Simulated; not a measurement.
Basis sets compared for MgMe(SeMe) (C₂H₆MgSe). The state is a singlet with charge 0. Geometry PBE0-D4/def2-SVP. The program on 4 threads of Arm Neoverse V2 on a shared host; times are rough, and most runs start from earlier orbitals.

```xyz
10

Mg    0.259   -0.926   -0.154
C    -1.193   -2.355    0.303
H    -2.003   -2.372   -0.447
H    -1.661   -2.166    1.284
H    -0.764   -3.371    0.340
Se    1.968    0.734   -0.693
C     0.973    2.369   -0.219
H     0.052    2.470   -0.809
H     1.631    3.214   -0.458
H     0.739    2.402    0.853
```

Binding counts from free atoms (Mg singlet, C triplet, H doublet, Se triplet) in the same basis, without a counterpoise term.

```csv
level,functions,energy (Eh),HOMO (eV),LUMO (eV),binding per atom (eV),wall time
PBE-D4/def2-SVP,108,-2680.4626,-4.91,-1.41,3.45,0.85 s
PBE0-D4/def2-SVP,108,-2680.5767,-6.04,-0.78,3.41,1.2 s
```

(1) Estimate the rows for PBE-D4/def2-TZVP (with forces), PBE0-D4/def2-TZVP.

Answers

(1) 
| level | functions | energy (Eh) | HOMO (eV) | LUMO (eV) | binding per atom (eV) | wall time |
| --- | --- | --- | --- | --- | --- | --- |
| PBE-D4/def2-TZVP (with forces) | 178 | -2680.9184 | -5.04 | -1.59 | 3.43 | 1.8 s |
| PBE0-D4/def2-TZVP | 178 | -2681.0294 | -6.13 | -0.92 | 3.39 | 2.2 s |
